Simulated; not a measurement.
```yaml
crystal:
  periodic: [true, true, true]
  atoms:
    - {symbol: C, position_ang: [0.610263, 1.279987, -1.892425]}
    - {symbol: Si, position_ang: [0.071416, 0.133140, -0.514756]}
    - {symbol: C, position_ang: [1.507875, -0.959152, 0.002550]}
    - {symbol: C, position_ang: [-1.368260, -0.926855, -1.059982]}
    - {symbol: C, position_ang: [-0.464107, 1.157283, 0.972942]}
    - {symbol: In, position_ang: [-0.558461, -0.050745, 2.715977]}
    - {symbol: Cl, position_ang: [0.762356, 0.215219, 4.610522]}
    - {symbol: Cl, position_ang: [-1.940068, -1.916560, 2.912335]}
    - {symbol: H, position_ang: [1.457073, 1.898787, -1.584261]}
    - {symbol: H, position_ang: [0.915220, 0.711018, -2.775194]}
    - {symbol: H, position_ang: [-0.202635, 1.947666, -2.189383]}
    - {symbol: H, position_ang: [1.200088, -1.725949, 0.722763]}
    - {symbol: H, position_ang: [1.924248, -1.489915, -0.858030]}
    - {symbol: H, position_ang: [2.317406, -0.377361, 0.452694]}
    - {symbol: H, position_ang: [-2.213304, -0.310597, -1.378634]}
    - {symbol: H, position_ang: [-1.715107, -1.578261, -0.252825]}
    - {symbol: H, position_ang: [-1.084644, -1.562770, -1.902928]}
    - {symbol: H, position_ang: [0.236998, 1.964510, 1.198363]}
    - {symbol: H, position_ang: [-1.456337, 1.590545, 0.820273]}
basis:
  gaussian: {orbitals: def2-mTZVP}
hamiltonian: {xc: {name: HF}}
scf: {lower_state_search: off}
output: {forces: true}
```

```sh
$ dft run in.yaml --threads 4 --pin off --events-out ev --progress --plain --max-ram 66560MiB --backend cpu
```

It prints (some lines left out):

```
Error: YAML parse error: error: line 2 column 3: crystal: missing field `lattice` (a structure is typed as `lattice` and `atoms`, a molecule's as `atoms` in Å alone, or read from a run's directory, `checkpoint`)
 --> <input>:2:3
  |
1 | crystal:
2 |   periodic: [true, true, true]
  |   ^ crystal: missing field `lattice` (a structure is typed as `lattice` and `atoms`, a molecule's as `atoms` in Å alone, or read from a run's directory, `checkpoint`)
3 |   atoms:
4 |     - {symbol: C, position_ang: [0.610263, 1.279987, -1.892425]}
  |
```

Something in this input is off. What?

The molecule is marked periodic without a cell. The input was rejected before any iteration.
